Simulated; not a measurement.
The same substitution along the group B, Al, Ga.

Program: an electronic-structure code. Geometries: PBE0-D4/def2-TZVP. ΔE: electronic, gas phase. CCSD(T)/CBS is the MP2 limit (def2-TZVPP, def2-QZVPP) plus CCSD(T) − MP2 in def2-TZVPP, frozen cores. This one scheme is used for every species. DFT in def2-TZVPP. For Ga outer-core shells are correlated without core-valence functions, which leaves a few kJ/mol of doubt a bond. Scalar relativity is left out up to krypton. One conformer a species, not always the lowest.

| reaction | r2SCAN-D4 (kcal/mol) | ωB97M-V (kcal/mol) | RPA@PBE/def2-TZVPP (kcal/mol) | PBE0-D4 (kcal/mol) |
| --- | --- | --- | --- | --- |
| `CBC=O` + `C=CCO` → `C=CCOC=O` + `BC` | -12.9 | -11.9 | -12.0 | -11.7 |
| `[CH3][AlH][CH]=O` + `C=CCO` → `C=CCOC=O` + `[CH3][AlH2]` | -18.4 | -16.0 | -14.9 | -16.8 |
| `[CH3][GaH][CH]=O` + `C=CCO` → `C=CCOC=O` + `[CH3][GaH2]` | -18.6 | -17.3 | -15.7 | -17.5 |

**Question.** Give the CCSD(T)/CBS values in the same order. (An estimate is asked.)

**Answer.** The calculation gave: -10.7, -14.5, -15.1 kcal/mol.

Largest T1 diagnostic: 0.016, for `CBC=O`.

Wall times of runs on species here: CCSD(T)/def2-QZVPP single point (2 runs), 6.5 s to 6.2 min each. They ran on 2 threads (processor not recorded), plus one NVIDIA H100 GPU for one of the runs. Some shared GPUs; development build.
